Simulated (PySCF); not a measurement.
# From a computed spectrum to the compound

A species of 7 atoms with charge 0 has these harmonic modes (PBE0, small Gaussian bases with core potentials, PySCF 2.14.0):

```csv
cm⁻¹,km/mol,symmetry
37,37.8,a1
48,9.2,e
48,9.2,e
116,2.1,e
116,2.1,e
128,11.1,a1
130,0.0,a2
200,0.3,e
200,0.3,e
338,12.4,a1
356,151.0,e
356,151.0,e
2276,121.1,e
2276,121.1,e
2278,5.9,a1
```

Question: Which species is it, and in which structure?

Answer: La(CN)3 (singlet):
```xyz
7

La    0.0000    0.0000   -0.2209
C     2.4227    0.0000    0.3168
N     3.5812    0.0000    0.4591
C    -1.2114    2.0982    0.3168
N    -1.7906    3.1014    0.4591
C    -1.2114   -2.0982    0.3168
N    -1.7906   -3.1014    0.4591
```
Ideal gas at 298.15 K and 1 bar: S = 439.9 J/(mol K), Cp = 125.6 J/(mol K), H − H(0 K) = 29.6 kJ/mol (rigid rotor, harmonic modes, spin degeneracy alone; the modes under 60 cm⁻¹ make these uncertain). 
 Other answers can fit too; this one was computed.

Cost: the PySCF run behind this (7 atoms in its input) took 3.4 min (wall time) on 2 threads of Intel Xeon at 2.5 GHz (Skylake/Cascade Lake). The host was shared, so the time is rough.
